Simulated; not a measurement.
The numbers below are computed, except where a source is named.
All-electron atom: Nd3+ in [Kr] 4d10 4f(5/2: 4, 7/2: 0) 5s2 5p(1/2: 1, 3/2: 4) (not the ground configuration). Code: a radial shooting solver on a logarithmic mesh with Libxc functionals. Model: Dirac Kohn-Sham, relativistic LDA (MacDonald-Vosko exchange, VWN5 correlation), spin-unpolarised, spherical densities, finite nucleus; Fermi nuclear charge, rms radius 4.9123 fm.

Spin-orbit splittings of the eigenvalues, e(l+1/2) - e(l-1/2), with zeta = 2 splitting/(2l+1) and mean radii in bohr:

shell  occ.  splitting (eV)  zeta (eV)  <r> j=l-1/2  <r> j=l+1/2
2p        6           514.6      343.0      0.08444      0.09082
3p        6           102.8      68.52       0.2563       0.2687
3d       10           22.34      8.936       0.2397       0.2436
4p        6           22.41      14.94       0.6250       0.6535
4d       10           3.974      1.589       0.7024       0.7126
4f        4          0.4291     0.1226        1.018        1.030
5p        5           3.294      2.196        1.614        1.692

Cost: the run behind this needed 0.15 s (wall time) on one thread (processor not recorded).
